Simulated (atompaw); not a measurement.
## Cutoff test, protactinium (Pa), PAW (atompaw)

```json
{
 "Element": "Pa",
 "Generator": "atompaw 4.2.0.5",
 "Type": "PAW",
 "Functional": "LDA (PW92)",
 "Relativity": "scalar-relativistic",
 "Frozen core": "[Xe] 4f14 5d10",
 "Valence charge": "13",
 "Reference configuration": "5f2 6s2 6p6 6d1 7s1.75 7p0 (charge +0.25)",
 "Partial waves": "6s (bound): rc 2.05 bohr; 7s (bound): rc 2.20 bohr; 6p (bound): rc 2.35 bohr; 7p (bound, empty): rc 3.00 bohr; 6d (bound): rc 3.00 bohr; 6d channel at 3.55 Ry: rc 1.05 bohr; 5f (bound): rc 1.20 bohr; 5f channel at 3.1 Ry: rc 3.00 bohr",
 "Local potential": "bessel scheme, radius 2.75 bohr",
 "Core correction": "smooth core density matched at 1.55 bohr",
 "Augmentation charge": "sinc compensation charge, radius 2.80 bohr; PAW radius 3.00 bohr; waves and projectors: custom rrkj vanderbiltortho"
}
```

The pseudo-atom Hamiltonian at the reference potential is diagonalised in spherical Bessel functions j_l(qr) that vanish at 20 bohr, with q² up to the cutoff. All-electron valence levels (Ry): 6s -3.4776, 7s -0.4062, 6p -1.7591, 7p -0.1632, 6d -0.2793, 5f -0.2862.

Question: How do the lowest levels (Ry) of each channel move with the cutoff, and are there ghosts?

Answer:

```
cutoff (Ry)     s #1     s #2     s #3     p #1     p #2    p #3     d #1    d #2     f #1  Σ f·Δε (mRy)
          8  -3.4585  -0.4003  -0.0447  -1.7388  -0.1445  0.0157  -0.2755  0.0067   0.0559         858.5
         15  -3.4773  -0.4057  -0.0457  -1.7588  -0.1630  0.0099  -0.2792  0.0063   0.0559         687.3
         25  -3.4775  -0.4062  -0.0457  -1.7590  -0.1632  0.0099  -0.2793  0.0063   0.0558         684.5
         40  -3.4776  -0.4062  -0.0457  -1.7591  -0.1632  0.0099  -0.2793  0.0063   0.0548         682.0
         60  -3.4776  -0.4062  -0.0457  -1.7591  -0.1632  0.0099  -0.2793  0.0063  -0.1958         180.7
         90  -3.4776  -0.4062  -0.0457  -1.7591  -0.1632  0.0099  -0.2793  0.0063  -0.2842           3.9
        120  -3.4776  -0.4062  -0.0457  -1.7591  -0.1632  0.0099  -0.2793  0.0063  -0.2854           1.5
        180  -3.4776  -0.4062  -0.0457  -1.7591  -0.1632  0.0099  -0.2793  0.0063  -0.2860           0.2
        400  -3.4776  -0.4062  -0.0457  -1.7591  -0.1632  0.0099  -0.2793  0.0063  -0.2861           0.0
```

Result: no extra level below or beside the all-electron valence levels (s, p, d, f tested); 10 mRy is reached at 90 Ry and 1 mRy at 140 Ry.

Time and hardware: the atompaw run behind this took 11 s on one thread (processor not recorded).
